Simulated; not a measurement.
Program: an electronic-structure code.

The input (input.yaml):

```yaml
crystal:
  periodic: [false, false, false]
  atoms:
    - { symbol: B, position_ang: [0.04643, 0.235954, 0.093763] }
    - { symbol: Cl, position_ang: [0.010212, 0.695836, 1.808104] }
    - { symbol: Cl, position_ang: [1.509964, 0.441568, -0.844722] }
    - { symbol: F, position_ang: [-1.091741, -0.033627, -0.507325] }
    - { symbol: F, position_ang: [0.322485, -2.022871, 0.597299] }
    - { symbol: H, position_ang: [0.27575, -1.980661, 1.533582] }
basis:
  gaussian: { orbitals: "6-31G*" }
hamiltonian:
  xc: r2scan
neb:
  order_check: false
  images: 9
  f_tol: 0.05
  max_iterations: 8
  max_displacement: 0.02
  optimiser: lbfgs
  final_atoms:
    - { symbol: B, position_ang: [0.11414863, -0.39685522, -0.57239136] }
    - { symbol: Cl, position_ang: [0.06941242, 0.00189295, 2.64087098] }
    - { symbol: Cl, position_ang: [1.51508864, 0.54018412, -1.0361693] }
    - { symbol: F, position_ang: [-1.09901259, 0.08373929, -0.73571408] }
    - { symbol: F, position_ang: [0.26527807, -1.6243367, -0.10240158] }
    - { symbol: H, position_ang: [0.20818483, -1.26842545, 2.48650635] }
  initial_path:
    images:
      - { positions_ang: [[0.04643, 0.235954, 0.093763], [0.010212, 0.695836, 1.808104], [1.509964, 0.441568, -0.844722], [-1.091741, -0.033627, -0.507325], [0.322485, -2.022871, 0.597299], [0.27575, -1.980661, 1.533582]] }
      - { positions_ang: [[0.03321085, 0.18923807, 0.07717075], [0.00580926, 0.54703094, 1.89052505], [1.52526251, 0.37123455, -0.86040986], [-1.10622144, -0.03280924, -0.5350664], [0.33481014, -1.91684463, 0.57505618], [0.28022868, -1.82165069, 1.53342529]] }
      - { positions_ang: [[0.0199917, 0.14252215, 0.0605785], [0.00140651, 0.39822587, 1.97294609], [1.54056101, 0.30090111, -0.87609772], [-1.12070188, -0.03199149, -0.56280781], [0.34713529, -1.81081825, 0.55281337], [0.28470736, -1.66264039, 1.53326857]] }
      - { positions_ang: [[0.00677255, 0.09580622, 0.04398624], [-0.00299623, 0.24942081, 2.05536714], [1.55585952, 0.23056766, -0.89178558], [-1.13518232, -0.03117373, -0.59054921], [0.35946043, -1.70479188, 0.53057055], [0.28918604, -1.50363008, 1.53311186]] }
      - { positions_ang: [[-0.0064466, 0.0490903, 0.02739399], [-0.00739897, 0.10061574, 2.13778818], [1.57115803, 0.16023422, -0.90747344], [-1.14966276, -0.03035597, -0.61829061], [0.37178558, -1.59876551, 0.50832774], [0.29366472, -1.34461978, 1.53295514]] }
      - { positions_ang: [[-0.01966575, 0.00237437, 0.01080174], [-0.01180172, -0.04818932, 2.22020923], [1.58645654, 0.08990077, -0.9231613], [-1.1641432, -0.02953821, -0.64603201], [0.38411072, -1.49273913, 0.48608492], [0.2981434, -1.18560947, 1.53279843]] }
      - { positions_ang: [[0.00709712, -0.07747155, -0.10583688], [0.00444111, -0.03817287, 2.30434158], [1.57218296, 0.17995744, -0.9457629], [-1.15111708, -0.00688271, -0.66396843], [0.36034419, -1.51905865, 0.36838762], [0.28015169, -1.20217267, 1.72354001]] }
      - { positions_ang: [[0.03386, -0.15731747, -0.2224755], [0.02068394, -0.02815641, 2.38847393], [1.55790938, 0.27001411, -0.9683645], [-1.13809095, 0.01577279, -0.68190484], [0.33657766, -1.54537816, 0.25069032], [0.26215997, -1.21873586, 1.91428159]] }
      - { positions_ang: [[0.06062288, -0.23716339, -0.33911412], [0.03692677, -0.01813996, 2.47260628], [1.5436358, 0.36007078, -0.9909661], [-1.12506483, 0.03842829, -0.69984126], [0.31281113, -1.57169767, 0.13299302], [0.24416826, -1.23529906, 2.10502318]] }
      - { positions_ang: [[0.08738575, -0.31700931, -0.45575274], [0.05316959, -0.0081235, 2.55673863], [1.52936222, 0.45012745, -1.0135677], [-1.11203871, 0.06108379, -0.71777767], [0.2890446, -1.59801718, 0.01529572], [0.22617654, -1.25186225, 2.29576476]] }
      - { positions_ang: [[0.11414863, -0.39685522, -0.57239136], [0.06941242, 0.00189295, 2.64087098], [1.51508864, 0.54018412, -1.0361693], [-1.09901259, 0.08373929, -0.73571408], [0.26527807, -1.6243367, -0.10240158], [0.20818483, -1.26842545, 2.48650635]] }
  n_images: 5
```

Run as:

```bash
$ dft run input.yaml --threads 2 --pin off --max-ram 3072MiB --backend cpu --events-out ev --progress --plain --runs-dir out
```

Question: Does this input run?

Answer: The program refused the input.

```
Error: YAML parse error: error: line 41 column 3: unknown field `n_images`, expected one of images, spring, climbing, order_check, relax_end_points, f_tol, exx_force_gate, max_iterations, max_displacement, density_extrapolation, optimiser, initial_path, freeze_fraction, magnetization_jump, magnetization_bend, levels_near_fermi, parallel_images, constraints, final_atoms
  --> <input>:41:3
   |
39 |       - { positions_ang: [[0.08738575, -0.31700931, -0.45575274], […
40 |       - { positions_ang: [[0.11414863, -0.39685522, -0.57239136], […
41 |   n_images: 5
   |   ^ unknown field `n_images`, expected one of images, spring, climbing, order_check, relax_end_points, f_tol, exx_force_gate, max_iterations, max_displacement, density_extrapolation, optimiser, initial_path, freeze_fraction, magnetization_jump, magnetization_bend, levels_near_fermi, parallel_images, constraints, final_atoms
```

Time and hardware: the r2SCAN/6-31G* path search behind this (6 atoms in its input) lasted 0.03 s of wall time on 2 threads of Arm Neoverse V1. The host was shared, so the time is rough. The program was a development build.
